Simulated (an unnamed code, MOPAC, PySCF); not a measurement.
Complex: C2H2 (SMILES C#C) (first 4 atoms) with H4OSi (SMILES O[SiH3]); geometry from B3LYP-D3(BJ)/def2-TZVP, rigid monomers moved along the line of their centres of mass till C1···H7 is 2.71 Å.
(charge 0, multiplicity 1):
```xyz
10

C      0.135     0.803     0.537
C      0.225    -0.389     0.456
H      0.058     1.861     0.606
H      0.309    -1.446     0.381
O     -1.126    -0.107     3.821
Si     0.165    -0.053     4.844
H     -0.937    -0.035     2.877
H      1.120    -1.162     4.589
H     -0.383    -0.178     6.210
H      0.914     1.224     4.724
```

Monomers are frozen at their geometry in the pair; levels with a basis set take the counterpoise correction. Rows marked so take none.

Frozen-core correlation. CBS(a, b) extrapolates the correlation energy as X⁻³ and adds the Hartree–Fock energy of set b. Rows in 3-21G, 6-311+G**, 6-31G* carry no dispersion term and start afresh at each structure (6-31G* with six Cartesian d functions). MP2/6-31G* freezes PySCF's default core. The state reached by PM6, PM7 isn't checked; PM7 holds dispersion and hydrogen-bond terms.

The values were computed with the unnamed code (Gaussian basis) for Hartree–Fock, density functionals and correlated methods; MOPAC for PM6, PM7 (differences of heats of formation); PySCF for 3-21G rows, 6-311+G** rows, 6-31G* rows, the dispersion terms.

Other levels give for the interaction energy: PBE/def2-TZVPPD -2.68; B3LYP/def2-TZVPPD -2.05; B3LYP-D3(BJ)/def2-TZVPPD -3.43; wB97M-V/def2-TZVPPD -3.19; MP2/CBS(aug-cc-pV(D+d)Z, aug-cc-pV(T+d)Z) + ΔCCSD(T)/aug-cc-pV(D+d)Z -3.09 kcal/mol.

Q: What do these common cheap choices give for the same quantity: PM6, PM7, HF/3-21G (no counterpoise), HF/6-31G* (no counterpoise), B3LYP/3-21G (no counterpoise), B3LYP/6-31G* (no counterpoise), B3LYP/6-311+G** (no counterpoise), MP2/6-31G* (no counterpoise)?…

A: PM6 -1.03; PM7 -1.40; HF/3-21G (no counterpoise) -3.20; HF/6-31G* (no counterpoise) -3.06; B3LYP/3-21G (no counterpoise) -3.75; B3LYP/6-31G* (no counterpoise) -3.64; B3LYP/6-311+G** (no counterpoise) -2.24; MP2/6-31G* (no counterpoise) -3.93 kcal/mol. They span -3.93 to -1.03 kcal/mol.

The unnamed code is a quantum-chemistry and plane-wave program.
